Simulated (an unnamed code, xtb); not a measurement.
# CH3BrCuGa: which of two structures lies lower

Structure a: `[CH3][Ga]([Cu])[Br]`, a singlet. Structure b: a singlet given by its coordinates. Both are isolated molecules in the gas phase, relaxed with r2SCAN-D4/def2-SVP.

a (Å):

```tsv
atom	x (Å)	y (Å)	z (Å)
C	-0.8770	0.8115	-2.0322
Br	2.5615	0.7411	-2.8642
Cu	0.9195	-2.6626	-2.1318
Ga	0.6195	-0.4464	-2.2800
H	-0.6508	1.4595	-1.1693
H	-1.8351	0.3006	-1.8570
H	-0.9598	1.4566	-2.9215
```

b (Å):

```
atom    x (Å)    y (Å)    z (Å)
   C  -1.3206  -1.3468  -3.6673
  Br   1.1039  -2.9837   1.8457
  Cu  -0.9998  -1.3121  -1.7759
  Ga  -0.1338  -1.8851   0.2439
   H  -2.3779  -1.1124  -3.8850
   H  -0.6880  -0.6036  -4.1834
   H  -1.0947  -2.3417  -4.0871
```

Close contacts (Å): C1–Cu3 1.92, Br2–Ga4 2.30, Cu3–Ga4 2.27, C1–H5 1.10, C1–H6 1.10, C1–H7 1.10.

Q: Which of the two would you expect CCSD(T)/def2-SVP + ΔMP2/def2-TZVPP electronic energies to favour?

A: Structure a; the calculation gives E(b) − E(a) = +6.6 kcal/mol.

How the difference moves with the method:

| level | geometry | E(b) − E(a) (kcal/mol) | departure from the last row (kcal/mol) | job, with rough time for the two |
| --- | --- | --- | --- | --- |
| r2SCAN-D4/def2-SVP | r2SCAN-D4/def2-SVP | +0.9 | −5.7 | optimisation, 3.7 min |
| HF/def2-SVP | r2SCAN-D4/def2-SVP | +22.2 | +15.6 | part of the CCSD(T) run |
| MP2/def2-SVP | r2SCAN-D4/def2-SVP | +5.5 | −1.1 | part of the CCSD(T) run |
| CCSD(T)/def2-SVP | r2SCAN-D4/def2-SVP | +7.5 | +0.9 | single point |
| CCSD(T)/def2-SVP + ΔMP2/def2-TZVPP | r2SCAN-D4/def2-SVP | +6.6 |  | single point, 2 min |

The levels shown agree on the order. The largest departure from CCSD(T)/def2-SVP + ΔMP2/def2-TZVPP is that of HF/def2-SVP, 15.6 kcal/mol. A small imaginary or near-zero mode remains, so no thermal terms are given. Levels run at GFN2-xTB geometries aren't shown. The last row adds to CCSD(T) the change of the MP2 difference between the two basis sets, here −0.9 kcal/mol.

The T1 diagnostic of structure b is large, so the coupled-cluster value is less sure. The correlated steps freeze 24 core orbitals; the filled d shell of Br and Ga is correlated; the last core shell of Cu is correlated, in a basis made for valence electrons. Run with the unnamed code; the last row on 2 threads of Arm Neoverse V1 on a shared host.
